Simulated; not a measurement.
Consider the cleavage of the Ga–Sb bond: `CB[CH2][SbH][GaH][OH]` + H₂S → `[OH][GaH][SH]` + `CB[CH2][SbH2]`.

Calculated with an electronic-structure code (gas phase, PBE0-D4/def2-TZVP geometries, no zero-point term in ΔE). CCSD(T)/CBS is the MP2 limit (def2-TZVPP, def2-QZVPP) plus CCSD(T) − MP2 in def2-TZVPP, frozen cores. This one scheme is used for every species. Functionals use def2-TZVPP. def2 core potentials past Kr. For Ga, Sb outer-core shells are correlated without core-valence functions, which leaves a few kJ/mol of doubt a bond. Scalar relativity is left out up to krypton. Each species was taken in one conformer, which may not be the lowest. Close contacts that the SMILES don't draw, and that count in the energies: H···Ga 2.02 Å in `CB[CH2][SbH][GaH][OH]`.

```csv
level,ΔE (kcal/mol)
r2SCAN-D4,0.5
r2SCAN,-0.1
HF/def2-TZVPP,-11.4
CCSD/CBS(def2),0.3
```

Q: What does CCSD(T)/CBS give? (Best estimate.)

A: The calculation gave: +2.2 kcal/mol. The listed levels differ from it by -1.7, -2.3, -13.6, -1.9 kcal/mol.

Largest T1 diagnostic among the species: 0.014.

In def2-TZVPP, CCSD(T) changes the Hartree–Fock value by +12.4 kcal/mol (the triples alone add +1.9 kcal/mol) and MP2 changes it by +14.6 kcal/mol. The D4 term adds +3.4 kcal/mol with B3LYP and +1.9 kcal/mol with PBE0; it sums over pairs of atoms, weighted by their polarisabilities, and B3LYP, whose exchange is more repulsive, gets the larger term.

B3LYP here is the variant with VWN-RPA as its local correlation; programs differ in this.

CCSD(T)/CBS has its own doubt, a few kJ/mol and more with outer-core shells, so smaller differences from it don't rank the levels.

Wall-clock times of runs on species here (3 to 15 atoms): PBE0-D4/def2-TZVPP single point (4 runs), 0.25 to 11 s each on 2 to 4 threads, plus one NVIDIA H100 GPU for one of the runs; CCSD(T)/def2-TZVPP single point (4 runs), 0.3 s to 2.6 min each on 2 to 4 threads, plus one NVIDIA H100 GPU for one of the runs. They ran on AMD EPYC 7R13 or Intel Xeon Platinum 8488C (where recorded). Some hosts and some GPUs were shared, and the program was a development build.
